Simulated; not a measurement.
Values are calculated unless marked as measured or tabulated.
Trend from Tl+ to Fr+: ionisation energy by Delta-SCF between NIST ground configurations, and size. Level of theory: scalar-relativistic Kohn-Sham, SCAN, spin-polarised, spherical densities, finite nucleus; open shells are filled with parallel spins first (spin-orbit coupling, left out, can overturn this in heavy ions); meta-GGA in the generalised Kohn-Sham scheme; Fermi nuclear charge, rms radius of each element as measured or else 0.836 A^(1/3) + 0.57 fm (a radial shooting solver on a logarithmic mesh with Libxc functionals).

species  configuration  configuration of the ion  IE (eV)  NIST (eV)       kind  -e(HOMO) (eV)  outermost  <r> outermost (bohr)  r at 0.001 e/bohr^3 (bohr)
Tl+               [Hg]        [Xe] 4f14 5d10 6s1   20.624     20.428       exp.    16.814 (6s)         6s                  2.37                        3.93
Pb+           [Hg] 6p1                      [Hg]   13.764     15.032       exp.    10.363 (6p)         6p                  2.97                        4.21
Bi+           [Hg] 6p2                  [Hg] 6p1   15.986     16.703       exp.    12.395 (6p)         6p                  2.75                        4.31
Po+           [Hg] 6p3                  [Hg] 6p2   18.223         19  semi-emp.    14.270 (6p)         6p                  2.58                        4.31
At+           [Hg] 6p4                  [Hg] 6p3   17.576      17.88  semi-emp.    13.753 (6p)         6p                  2.48                        4.30
Rn+           [Hg] 6p5                  [Hg] 6p4   19.841       19.0     theory    15.775 (6p)         6p                  2.35                        4.25
Fr+               [Rn]                  [Hg] 6p5   22.203         22  semi-emp.    17.839 (6p)         6p                  2.23                        4.18

Reference values: NIST Atomic Spectra Database (exp. = measured, semi-emp. = semi-empirical, theory = theoretical value adopted there). Open shells are spherical and high-spin; term and fine-structure splittings are not resolved. Spin-orbit splitting is averaged out at the scalar-relativistic level.

Time and hardware: 14 timed runs behind this took 0.33 to 0.57 s of wall time each (median 0.46 s), on one thread (processor not recorded).
